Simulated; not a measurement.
Consider the ligand exchange at the Al–C bond: `N[SiH2]B[CH2][AlH2]` + `NCN` → `NC[NH][AlH2]` + `CB[SiH2]N`.

Calculated with an electronic-structure code (gas phase, PBE0-D4/def2-TZVP geometries, no zero-point term in ΔE). CCSD(T)/CBS adds triple-zeta CCSD(T) − MP2 to the extrapolated MP2 energy (def2 sets, frozen cores). Functionals use def2-TZVPP. One conformer a species, not always the lowest. Close contacts that the SMILES don't draw, and that count in the energies: H···Al 1.86 Å in `N[SiH2]B[CH2][AlH2]`.

```json
{"level": "PBE", "ΔE (kJ/mol)": "-12.1"}
{"level": "PBE0", "ΔE (kJ/mol)": "-17.4"}
{"level": "HF/CBS(def2)", "ΔE (kJ/mol)": "-81.6"}
{"level": "MP2/CBS(def2)", "ΔE (kJ/mol)": "-27.5"}
```

Task: What does CCSD(T)/CBS give? (Estimate.)

Result: The calculation gave: -28.1 kJ/mol. The listed levels differ from it by 16.0, 10.7, -53.5, 0.6 kJ/mol.

Largest T1 diagnostic among the species: 0.013.

In def2-TZVPP, CCSD(T) changes the Hartree–Fock value by +51.7 kJ/mol (the triples alone add +9.3 kJ/mol) and MP2 changes it by +52.4 kJ/mol. From PBE to PBE0 (25 % exact exchange), in def2-TZVPP and without D4, ΔE moves by −5.3 kJ/mol. The D4 term adds +8.1 kJ/mol with B3LYP and +4.2 kJ/mol with PBE0; it sums over pairs of atoms, weighted by their polarisabilities, and B3LYP, whose exchange is more repulsive, gets the larger term.

B3LYP here is the variant with VWN-RPA as its local correlation; programs differ in this.

CCSD(T)/CBS has its own doubt, a few kJ/mol and more with outer-core shells, so smaller differences from it don't rank the levels.

Wall-clock times of runs on species here (9 to 14 atoms): PBE0-D4/def2-TZVPP single point (4 runs), 1.9 to 4.6 s each on 2 to 4 threads; PBE0-D4/def2-TZVP relaxation (4 runs), 14 s to 2.5 min each on 2 to 4 threads; PBE0-D4/def2-TZVP vibrational analysis (3 runs), 65 s to 3.2 min each on 2 threads; CCSD(T)/def2-TZVPP single point (4 runs), 33 s to 14 min each on 2 to 4 threads. They ran on Arm Neoverse V1 or Arm Neoverse V2. The hosts were shared, and the program was a development build.
